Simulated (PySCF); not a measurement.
C8H8N2S, SMILES n1(C)c(ccc1)-c1cncs1.

Geometry optimised at B3LYP-D3(BJ)/def2-SVP. This is a generated structure with no PubChem entry under its InChIKey; it may be hypothetical. Other conformers were not sampled.

Two levels are set side by side: PBE/def2-SVP (PySCF) and CAM-B3LYP/def2-SVP (PySCF). Same geometry, gas phase. Differences are taken from unrounded values.

```tsv
quantity	CAM-B3LYP	PBE	PBE minus CAM-B3LYP
orbital gap (eV)	7.08	3.15	-3.93
highest occupied level (eV)	-6.96	-4.92	2.04
lowest empty level (eV)	0.12	-1.77	-1.89
dipole moment (D)	3.09	3.06	-0.04
mean polarisability (bohr³)	110.5	116.7	6.2
```

PBE's occupied levels lie high since its potential decays too fast outside the molecule; exact exchange lowers them and widens the gap. Loosely held outer electrons make PBE densities more polarisable. Differences between two approximate levels are no errors against the true value.

Rough cost on one machine, each run with all the roots and properties that it gave: CAM-B3LYP against PBE within a factor of 2.
